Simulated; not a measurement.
C2H3ClSe can be A, `ClCC=[Se]`, or B, `C=C(Cl)[SeH]`.

Isolated molecules relaxed with PBE0-D4/def2-TZVP; ΔE leaves out vibrations. CBS: MP2 limit from def2 TZ/QZ plus the TZ coupled-cluster correction, frozen cores. DFT in def2-TZVPP. For Se outer-core shells are correlated without core-valence functions, which leaves a few kJ/mol of doubt a bond. Scalar relativity is left out up to krypton. Each species was taken in one conformer, which may not be the lowest.

Which isomer does CCSD(T)/CBS put lower? Give the gap. (Estimate.)

The calculation gave: A, by 4.6 kJ/mol.

Give E(B) − E(A) in kJ/mol with CCSD/def2-TZVPP, HF/def2-TZVPP, MP2/def2-TZVPP, LDA (SPW92), CCSD(T)/def2-TZVPP, r2SCAN-D4, CCSD(T)/def2-SVP. (Best estimate.)

The calculation gave: CCSD/def2-TZVPP 0.9, HF/def2-TZVPP 1.0, MP2/def2-TZVPP 2.5, LDA (SPW92) -9.8, CCSD(T)/def2-TZVPP 2.8, r2SCAN-D4 -5.2, CCSD(T)/def2-SVP 7.0. The order is the other way round with LDA (SPW92), r2SCAN-D4.

Does the order hold for the free energy at 298.15 K (harmonic terms from PBE0-D4)? (Best estimate.)

Computed: No: G(B) − G(A) = -4.3 kJ/mol, for one conformer each.

Largest T1 diagnostic: 0.014.

Leaving LDA and LC-ωPBE aside and taking each functional with its dispersion term where it has one, the values, not all of them listed here, spread over 10.1 kJ/mol, from B97M-V to B2PLYP. LDA lies −7.5 kJ/mol from PBE without D4.

Wall times of runs on species here (7 atoms): LC-wPBE/def2-TZVPP single point (2 runs), 3.4 to 3.6 s each; CCSD(T)/def2-SVP single point (2 runs), 6 s each; PBE0-D4/def2-TZVP relaxation (2 runs), 38 to 42 s each; PBE0-D4/def2-TZVP vibrational analysis (2 runs), 2.5 min each. They ran on 2 threads of Arm Neoverse V1. The hosts were shared, so the times are rough. The program was a development build.
